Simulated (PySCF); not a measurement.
PySCF was given this input:
```python
from pyscf import gto, scf, dft

mol = gto.Mole()
mol.atom = '''
    Ge   -0.00000000   -0.00000000   -1.16521925
    Ge    0.00000000    0.00000000    1.16521925
'''
mol.basis = 'sto-3g'
mol.charge = 2
mol.spin = 2
mol.verbose = 3
mol.build()

mf = dft.ROKS(mol)
mf.xc = 'blyp'
mf.kernel()
mf.analyze()
```

Problem. What is the computed nuclear repulsion energy (BLYP/STO-3G (PySCF))?

Solution. 232.5217 Eh

Problem. What total energy does BLYP/STO-3G give?

Solution. -4105.0713 Eh

Problem. Estimate the number of basis functions that BLYP/STO-3G returns for this input.

Solution. 36

The total energy belongs to the state on which the SCF converged, which isn't shown to be the lowest. The nuclear repulsion and the number of basis functions don't depend on the electronic state.
